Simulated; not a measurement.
Reactions of CH8O2Si2, SMILES `C[SiH](O)O[SiH3]`.

Computed with an electronic-structure code on PBE0-D4/def2-TZVP structures; ΔE is electronic, products minus reactants. CCSD(T)/CBS is the MP2 limit (def2-TZVPP, def2-QZVPP) plus CCSD(T) − MP2 in def2-TZVPP, frozen cores. This one scheme is used for every species. def2 core potentials past Kr. For Ga, Ge, I, Mg outer-core shells are correlated without core-valence functions, which leaves a few kJ/mol of doubt a bond. Scalar relativity is left out up to krypton. Each species was taken in one conformer, which may not be the lowest.

Order these by ΔE at CCSD(T)/CBS, lowest first. (An estimate is asked.)
A. `C[SiH](O)O[SiH3]` + `[CH3][Ga]([Cl])[Cl]` → `[SiH3][Ga]([Cl])[Cl]` + `CO[SiH](C)O`
B. `C[SiH](O)O[SiH3]` + `N=C(O)F` → `O/C(F)=N/[SiH3]` + `C[SiH](O)O`
C. `C[SiH](O)O[SiH3]` + `[OH][MgH]` → `[MgH][O][SiH3]` + `C[SiH](O)O`
D. `C[SiH](O)O[SiH3]` + H₂ → `C[SiH2]O` + `O[SiH3]`
E. `C[SiH](O)O[SiH3]` + HI → `C[SiH](O)I` + `O[SiH3]`
F. `C[SiH](O)O[SiH3]` + `C=CCCO` → `C=C[SiH](C)O[SiH3]` + `OCCO`
G. `C[SiH](O)O[SiH3]` + `[OH][GeH2][OH]` → `C[SiH](O)[O][GeH2][OH]` + `O[SiH3]`
H. `C[SiH](O)O[SiH3]` + CH₃NH₂ → `CN[SiH](C)O` + `O[SiH3]`

C (-17.8 kJ/mol), G (-4.7 kJ/mol), E (+34.8 kJ/mol), B (+55.3 kJ/mol), H (+66.0 kJ/mol), D (+119.4 kJ/mol), F (+159.9 kJ/mol), A (+181.1 kJ/mol).

Largest T1 diagnostic: 0.013, for `O/C(F)=N/[SiH3]`.

Wall-clock times of runs on species here: PBE0-D4/def2-TZVP vibrational analysis (15 runs), 0.15 s to 7.6 min each. They ran on 2 to 4 threads of various AMD EPYC and Arm Neoverse processors (where recorded), plus one NVIDIA H100 GPU for 2 of the runs. Some shared hosts and GPUs; development build.
